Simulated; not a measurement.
Consider the formal exchange of groups at the Si–C bond: `CC([SiH3])BF` + `C#CF` → `C#C[SiH3]` + `CC(F)BF`.

Calculated with an electronic-structure code (gas phase, PBE0-D4/def2-TZVP geometries, no zero-point term in ΔE). CBS: MP2 limit from def2 TZ/QZ plus the TZ coupled-cluster correction, frozen cores. This one scheme is used for every species. One conformer a species, not always the lowest.

```csv
species,CCSD(T)/CBS(def2) energy (Eh)
`CC([SiH3])BF`,-494.64125
`C#CF`,-176.38388
`C#C[SiH3]`,-367.52081
`CC(F)BF`,-303.53722
```

Q: Work out ΔE.

A: ΔE = (-367.52081) + (-303.53722) − (-494.64125) − (-176.38388) = -0.03290 Eh = -0.90 eV.

Largest T1 diagnostic among the species: 0.013.

In def2-TZVPP, CCSD(T) changes the Hartree–Fock value by +0.24 eV (the triples alone add +0.03 eV) and MP2 changes it by +0.26 eV. The D4 term adds +0.07 eV with B3LYP and +0.04 eV with PBE0; it sums over pairs of atoms, weighted by their polarisabilities, and B3LYP, whose exchange is more repulsive, gets the larger term.

B3LYP here is the variant with VWN-RPA as its local correlation; programs differ in this.

Wall times of runs on species here (4 to 13 atoms): PBE0-D4/def2-TZVPP single point (4 runs), 0.85 to 6.5 s each; CCSD(T)/def2-TZVPP single point (4 runs), 6.5 to 90 s each. They ran on 2 to 4 threads of various AMD EPYC, Arm Neoverse and Intel Xeon processors (where recorded). Some hosts were shared, so the times are rough. The program was a development build.
